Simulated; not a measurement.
Values are calculated unless marked as measured or tabulated.
Ca V, 16 electrons, occupied as [Ne] 3s2 3p4 (the NIST ground configuration). Level of theory: non-relativistic Kohn-Sham, r2SCAN, spin-polarised, spherical densities, point nucleus; open shells are filled with parallel spins first; meta-GGA in the generalised Kohn-Sham scheme (a radial shooting solver on a logarithmic mesh with Libxc functionals).

Unscreened Slater integrals over Kohn-Sham orbitals (cm^-1). They are taken over the spin-up orbitals.

| integral | value |
|---|---|
| F0(3p,3p) | 170830 |
| F2(3p,3p) | 87328 |
| F0(3p,3s) | 174920 |
| G1(3p,3s) | 117490 |
| F0(3p,2p) | 229900 |
| F2(3p,2p) | 45259 |
| G0(3p,2p) | 18120 |
| G2(3p,2p) | 18639 |
| F0(3s,3s) | 179430 |
| F0(3s,2p) | 236990 |
| G1(3s,2p) | 19544 |
| F0(2p,2p) | 613640 |
| F2(2p,2p) | 287330 |

Derived for the open shells (J is the average intra-shell exchange parameter used in DFT+U). 3p: J = F2/5 = 17470 cm^-1; in LS coupling 1D lies 6 F2/25 = 20960 cm^-1 above 3P.

Run time: the calculation behind this took 0.09 s (wall time) on one thread (processor not recorded).
